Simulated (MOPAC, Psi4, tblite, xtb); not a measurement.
Dimer C2H6 ··· H6B3N3 (SMILES CC and B1NBNBN1) at R = 3.61 Å between the centres of mass, closest contact 2.69 Å (lowest of the rigid-body minima from ten starts at GFN2-xTB). Geometry in Å and degrees:

```
N
H 1 1.0068
B 1 1.4276 2 118.53
B 1 1.4276 2 118.53 3 -179.99
N 3 1.4276 1 117.05 2 -180.00
H 5 1.0068 3 118.52 1 -179.98
B 5 1.4276 6 118.53 3 -179.97
N 7 1.4276 5 117.06 6 180.00
H 8 1.0068 7 118.53 5 180.00
H 7 1.1924 5 121.47 6 0.00
H 4 1.1925 1 121.47 2 0.00
H 3 1.1925 1 121.47 2 0.01
H 4 2.6860 11 89.86 1 -90.15
C 13 1.0918 4 153.93 11 177.91
H 14 1.0918 13 107.56 4 -120.94
H 14 1.0918 13 107.56 15 -115.60
C 14 1.5263 13 111.32 15 122.20
H 17 1.0918 14 111.32 13 -179.96
H 17 1.0918 18 107.56 14 -122.20
H 17 1.0918 18 107.56 19 -115.60
```

Methods: GFN2-xTB (tblite); SAPT0/jun-cc-pVDZ, frozen core (Psi4); PM6, restricted, heats of formation (MOPAC); AM1, restricted, heats of formation (MOPAC); GFN1-xTB (xtb).

Task: What interaction energy does each level give?

Result: 
```json
[
 {"method": "GFN2-xTB", "E_int / kcal/mol": "-2.56"},
 {"method": "GFN1-xTB", "E_int / kcal/mol": "-1.91"},
 {"method": "SAPT0/jun-cc-pVDZ", "E_int / kcal/mol": "-0.77"},
 {"method": "PM6", "E_int / kcal/mol": "-0.16"},
 {"method": "AM1", "E_int / kcal/mol": "1.32"}
]
```
